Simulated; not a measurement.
H, configuration 1s1. All-electron calculation, non-relativistic Kohn-Sham, BLYP, spin-polarised, spherical densities, point nucleus; open shells are filled with parallel spins first. Program: a radial shooting solver on a logarithmic mesh with Libxc functionals.

Normalised radial functions P(r) = r R(r), r in bohr:

| r | 1s up |
|---|---|
| 0.05023 | 0.0980 |
| 0.05441 | 0.1057 |
| 0.05848 | 0.1131 |
| 0.06335 | 0.1219 |
| 0.06808 | 0.1304 |
| 0.07375 | 0.1404 |
| 0.07925 | 0.1500 |
| 0.08585 | 0.1614 |
| 0.09226 | 0.1723 |
| 0.09995 | 0.1851 |
| 0.1074 | 0.1974 |
| 0.1164 | 0.2118 |
| 0.125 | 0.2256 |
| 0.1355 | 0.2417 |
| 0.1456 | 0.2570 |
| 0.1577 | 0.2749 |
| 0.1695 | 0.2918 |
| 0.1836 | 0.3114 |
| 0.1973 | 0.3299 |
| 0.2137 | 0.3513 |
| 0.2297 | 0.3712 |
| 0.2488 | 0.3941 |
| 0.2695 | 0.4178 |
| 0.2896 | 0.4396 |
| 0.3138 | 0.4642 |
| 0.3372 | 0.4868 |
| 0.3653 | 0.5120 |
| 0.3925 | 0.5347 |
| 0.4252 | 0.5597 |
| 0.457 | 0.5818 |
| 0.495 | 0.6056 |
| 0.532 | 0.6262 |
| 0.5763 | 0.6477 |
| 0.6193 | 0.6655 |
| 0.6709 | 0.6833 |
| 0.721 | 0.6971 |
| 0.781 | 0.7097 |
| 0.8394 | 0.7182 |
| 0.9093 | 0.7240 |
| 0.9771 | 0.7258 |
| 1.059 | 0.7236 |
| 1.138 | 0.7177 |
| 1.232 | 0.7064 |
| 1.335 | 0.6902 |
| 1.435 | 0.6713 |
| 1.554 | 0.6457 |
| 1.67 | 0.6186 |
| 1.809 | 0.5844 |
| 1.944 | 0.5503 |
| 2.106 | 0.5094 |
| 2.263 | 0.4704 |
| 2.452 | 0.4253 |
| 2.635 | 0.3840 |
| 2.854 | 0.3381 |
| 3.068 | 0.2976 |
| 3.323 | 0.2542 |
| 3.571 | 0.2174 |
| 3.869 | 0.1794 |
| 4.157 | 0.1484 |
| 4.504 | 0.1178 |
| 4.84 | 0.0938 |
| 5.243 | 0.0712 |
| 5.634 | 0.0543 |
| 6.104 | 0.0391 |

1s up: eigenvalue -7.407 eV, 0 radial nodes, <r> = 1.54 bohr, 90 % of the charge inside 2.77 bohr.

Run time: the calculation behind this took 0.03 s (wall time) on one thread (processor not recorded).
